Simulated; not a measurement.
Pu, 94 electrons, occupied as [Rn] 5f5 7s2 7p1 (not the ground configuration).

All-electron calculation, Dirac Kohn-Sham, PBE, spin-unpolarised, spherical densities, finite nucleus; open shells are shared between the two j in proportion to 2j + 1; Fermi nuclear charge, rms radius 5.8948 fm. Program: a radial shooting solver on a logarithmic mesh with Libxc functionals.

Energy parts (hartree):
part                       energy
total                 -29669.5417
kinetic                36706.1970
electron-nucleus      -76897.0852
Hartree                11019.1381
exchange-correlation    -497.7916

Orbitals (lengths in bohr, moments of r in powers of bohr; <r^-3> diverges for s and p1/2):
orbital,occ.,eigenvalue (hartree),<r^4>,<r^-3>
1s1/2,2,-4478.839,1.750e-07,-
2s1/2,2,-843.5616,0.00002348,-
2p1/2,2,-815.0157,0.00001330,-
2p3/2,4,-658.4361,0.00002605,38220
3s1/2,2,-214.5687,0.0008337,-
3p1/2,2,-201.3485,0.0007027,-
3p3/2,4,-165.0681,0.001146,9569
3d3/2,4,-143.9196,0.0007212,1707
3d5/2,6,-136.6449,0.0008286,1297
4s1/2,2,-55.49242,0.01673,-
4p1/2,2,-49.45064,0.01691,-
4p3/2,4,-39.88912,0.02630,2555
4d3/2,4,-30.21797,0.02725,429.5
4d5/2,6,-28.47076,0.03075,317.3
4f5/2,6,-15.74870,0.03157,79.39
4f7/2,8,-15.28483,0.03347,74.09
5s1/2,2,-12.56704,0.2940,-
5p1/2,2,-10.17492,0.3491,-
5p3/2,4,-7.85165,0.5479,618.3
5d3/2,4,-4.32919,0.9068,86.83
5d5/2,6,-3.98247,1.037,63.18
5f5/2,2.14286,-0.29863,9.984,7.415
5f7/2,2.85714,-0.25771,11.78,6.707
6s1/2,2,-1.98962,6.988,-
6p1/2,2,-1.28662,11.26,-
6p3/2,4,-0.90358,20.27,97.05
7s1/2,2,-0.20753,392.6,-
7p1/2,0.333333,-0.09354,1162,-
7p3/2,0.666667,-0.06464,2225,7.239

The highest occupied level is 7p3/2 at -1.759 eV. The electron density at the nucleus is 7.245e+06 e/bohr^3. Summed over all electrons, <r^2> = 118.4 bohr^2, which gives a Langevin (diamagnetic) susceptibility term of -93.8 x 10^-6 cm^3/mol.

Run time: the calculation behind this needed 0.28 s of wall time on one thread (processor not recorded).
